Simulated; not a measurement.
## A barrier at the coupled-cluster level

Start structure (CH₇FSi₂, closed shell), relaxed at PBE0-D4/def2-TZVP:

Si1  (-0.744, -0.386, -0.241)
Si2  (1.255, 0.233, -1.297)
F3  (2.500, -0.455, -0.541)
H4  (1.470, 1.705, -1.245)
H5  (1.300, -0.198, -2.719)
H6  (-0.940, -1.854, -0.398)
H7  (-1.849, 0.300, -0.971)
C8  (-0.748, 0.091, 1.573)
H9  (0.072, -0.401, 2.101)
H10  (-0.630, 1.170, 1.692)
H11  (-1.686, -0.205, 2.047)
(Å)

The step: CH₇FSi₂ ([CH3][SiH2][SiH2][F]) → CH₅FSi ([CH3][SiH2][F]) + SiH₂; bonds formed: Si1–F3; bonds broken: Si1–Si2, Si2–F3. Program: an electronic-structure code. Basis: def2-TZVPP and def2-QZVPP. Cores are frozen in the correlated methods. Extrapolation: Hartree–Fock as exp(−7.88 √X), correlation as X^−2.97. Energies below are by CCSD(T) at an estimated basis limit (MP2 extrapolated from triple and quadruple zeta, plus CCSD(T) − MP2 in triple zeta).

(1) What are the electronic barrier and the energy of the step, from the start structure to the end structure? (To be estimated.)

The T1 diagnostic stays at or below 0.013.

Results:

(1) The calculation gives: Barrier 2.295 eV; step energy 1.943 eV (uphill); reverse barrier, their difference, 0.352 eV. Barrier and step energy count from the start structure, the reverse barrier from the end structure.

The saddle point: One imaginary mode of 261i cm⁻¹.
```csv
pair,start (Å),saddle (Å),end (Å)
Si1–F3,3.26,1.83,1.65
Si1–Si2,2.34,2.52,3.27
Si2–F3,1.61,1.86,2.17
```

Zero-point energy (harmonic, PBE0-D4): ZPE is 2.003 eV at the start and 1.954 eV at the saddle, so the barrier goes from 2.295 to 2.246 eV.

Losses and insertions of silylenes and their heavier kin drive the gas-phase chemistry of silicon and germanium vapour deposition.

Labels in which every atom is bracketed show which atoms are joined, not bond orders.

For scale, one of the runs: CCSD(T)/def2-TZVPP, 244 basis functions, launched by `dft run in.yaml --threads 4 --pin off --events-out ev --progress --plain --max-ram 9574MiB`. Hardware: 4 CPU threads of an Arm Neoverse V2, shared host. Wall time 82 s; peak host memory 4.6 GiB.
